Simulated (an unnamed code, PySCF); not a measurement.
Si(Cl)2(Me)(OH) (CH₄Cl₂OSi), SMILES [Si](Cl)(C)(Cl)O. Atoms are numbered in the order given.

```xyz
9

C     -1.1161     1.7380     0.0000
Si     0.0934     0.3490     0.0000
O      1.6174     0.9682     0.0000
Cl    -0.1739    -0.8577    -1.6542
Cl    -0.1739    -0.8577     1.6542
H     -0.9725     2.3620     0.8946
H     -2.1451     1.3510     0.0000
H     -0.9725     2.3620    -0.8946
H      2.3546     0.3495     0.0000
```

Coordinates come from a PBE0-D3(BJ)/def2-SVP optimisation. One conformer was computed; it need not be the lowest.

Two levels are set side by side: PBE-D3(BJ)/def2-SVP (unnamed code) and PBE0-D3(BJ)/def2-SVP (unnamed code). Each level has its own optimised geometry; the coordinates shown are those of the second. Frequencies come from the Hessian of PySCF at each geometry. Differences are taken from unrounded values.

| quantity | PBE0-D3(BJ) | PBE-D3(BJ) | PBE-D3(BJ) minus PBE0-D3(BJ) |
|---|---|---|---|
| mean bond length (Å) | 1.485 | 1.497 | 0.012 |
| bond C1–Si2 (Å) | 1.842 | 1.854 | 0.013 |
| bond Si2–O3 (Å) | 1.645 | 1.663 | 0.018 |
| bond Si2–Cl4 (Å) | 2.065 | 2.081 | 0.017 |
| bond Si2–Cl5 (Å) | 2.065 | 2.081 | 0.017 |
| bond C1–H6 (Å) | 1.100 | 1.108 | 0.008 |
| bond C1–H7 (Å) | 1.099 | 1.107 | 0.008 |
| bond C1–H8 (Å) | 1.100 | 1.108 | 0.008 |
| bond O3–H9 (Å) | 0.962 | 0.974 | 0.011 |
| highest harmonic wavenumber (cm⁻¹) | 3928 | 3761 | -167 |
| mean harmonic wavenumber (cm⁻¹) | 1152 | 1115 | -37 |
| zero-point energy (kcal/mol) | 34.59 | 33.49 | -1.10 |

Exact exchange shortens and stiffens bonds; PBE has none. Differences between two approximate levels are no errors against the true value.
